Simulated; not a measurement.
Reactions of CH6ClFSi2, SMILES `C[Si](F)([SiH3])Cl`.

Calculated with an electronic-structure code (gas phase, PBE0-D4/def2-TZVP geometries, no zero-point term in ΔE). CCSD(T)/CBS is the MP2 limit (def2-TZVPP, def2-QZVPP) plus CCSD(T) − MP2 in def2-TZVPP, frozen cores. This one scheme is used for every species. Functionals use def2-TZVPP. Elements past krypton have def2 core potentials. For In, Se, W outer-core shells are correlated without core-valence functions, which leaves a few kJ/mol of doubt a bond. Scalar relativity is left out up to krypton. One conformer a species, not always the lowest.

| reaction | CCSD(T)/CBS(def2) (kJ/mol) |
| --- | --- |
| `C[Si](F)([SiH3])Cl` + SiH₄ → `C[Si](F)([SiH3])[SiH3]` + HCl | ? |
| `C[Si](F)([SiH3])Cl` + `[OH][InH2]` → `[SiH3][O][InH2]` + `C[SiH](F)Cl` | -114 |
| `C[Si](F)([SiH3])Cl` + H–F → `F[Si](F)([SiH3])Cl` + CH₄ | -143 |
| `C[Si](F)([SiH3])Cl` + `NC(=O)S` → `O=C(S)N[SiH3]` + `C[SiH](F)Cl` | -61 |
| `C[Si](F)([SiH3])Cl` + H₂ → `C[SiH](F)Cl` + SiH₄ | -27 |
| `C[Si](F)([SiH3])Cl` + H–F → `C[Si](F)(F)[SiH3]` + HCl | -40 |
| `C[Si](F)([SiH3])Cl` + `OCOB[SeH]` → `OCOB[SiH3]` + `C[Si](F)(Cl)[SeH]` | 15 |
| `C[Si](F)([SiH3])Cl` + `N=C(N)O` → `N=C(N)O[SiH3]` + `C[SiH](F)Cl` | ? |
| `C[Si](F)([SiH3])Cl` + `[NH]=[W](=[NH])([NH2])[Cl]` → `F[Si]([SiH3])(Cl)Cl` + `[CH3][W](=[NH])(=[NH])[NH2]` | 48 |
| `C[Si](F)([SiH3])Cl` + `FC1(F)C=C1` → `F[Si](F)([SiH3])Cl` + `CC1(F)C=C1` | ? |

Problem. Fill in the missing values. (An estimate is asked.)

Solution. The calculation gave: `C[Si](F)([SiH3])Cl` + SiH₄ → `C[Si](F)([SiH3])[SiH3]` + HCl: +116.6 kJ/mol; `C[Si](F)([SiH3])Cl` + `N=C(N)O` → `N=C(N)O[SiH3]` + `C[SiH](F)Cl`: -87.3 kJ/mol; `C[Si](F)([SiH3])Cl` + `FC1(F)C=C1` → `F[Si](F)([SiH3])Cl` + `CC1(F)C=C1`: -170.2 kJ/mol.

Largest T1 diagnostic: 0.020, for `[CH3][W](=[NH])(=[NH])[NH2]`.

Wall-clock times of runs on species here (2 to 14 atoms): PBE0-D4/def2-TZVPP single point (24 runs), 0.05 to 7.5 s each on 2 to 4 threads, plus one NVIDIA H100 GPU for one of the runs; PBE0-D4/def2-TZVP vibrational analysis (21 runs), 0.15 s to 5.4 min each on 2 to 4 threads. They ran on various AMD EPYC, Arm Neoverse and Intel Xeon processors (where recorded). Some hosts and some GPUs were shared, and the program was a development build.
